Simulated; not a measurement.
Isomers of C$_{2}$H$_{7}$ClSi$_{2}$, relaxed with PBE0-D4/def2-TZVP; electronic energies, one conformer each and not always the lowest. Functionals use def2-TZVPP; CBS adds triple-zeta CCSD(T) − MP2 to the MP2 limit of def2-TZVPP and def2-QZVPP.

(1) Order them by energy at frozen-core CCSD(T)/CBS, lowest first. (Estimate.)
A. `C=C[SiH2][SiH2]Cl`
B. `Cl[SiH2][SiH]1CC1`
C. `[SiH3]/C=C(\[SiH3])Cl`
D. `C[Si@H]1[SiH2][C@H]1Cl`
E. `ClC1C[SiH2][SiH2]1`
F. `C=C(Cl)[SiH2][SiH3]`
G. `[SiH3]/C=C\[SiH2]Cl`

(2) How do MP2/CBS(def2), PBE0-D4, ωB97M-V, PBE-D4 place them (kJ/mol, against `C=C[SiH2][SiH2]Cl`)? (An estimate is asked.)

Answers

(1) A (0.0 kJ/mol), G (4.6 kJ/mol), B (25.0 kJ/mol), E (119.6 kJ/mol), F (142.7 kJ/mol), C (149.2 kJ/mol), D (178.8 kJ/mol).

(2) Computed: 
```tsv
isomer	MP2/CBS(def2)	PBE0-D4	ωB97M-V	PBE-D4
`ClC1C[SiH2][SiH2]1`	111.2	104.0	113.5	104.8
`[SiH3]/C=C\[SiH2]Cl`	-0.7	12.9	0.8	14.6
`C=C(Cl)[SiH2][SiH3]`	145.4	138.2	142.3	130.3
`C[Si@H]1[SiH2][C@H]1Cl`	174.7	159.9	160.5	150.6
`Cl[SiH2][SiH]1CC1`	12.8	7.4	18.2	8.4
`[SiH3]/C=C(\[SiH3])Cl`	145.9	153.0	145.9	146.2
```

Wall times of runs on species here (12 atoms): PBE-D4/def2-TZVPP single point (7 runs), 1.4 to 3.9 s each; PBE0-D4/def2-TZVP vibrational analysis (2 runs), 3.5 to 3.6 min each. They ran on 4 threads of various AMD EPYC, Arm Neoverse and Intel Xeon processors. The hosts were shared with other jobs. The program was a development build.
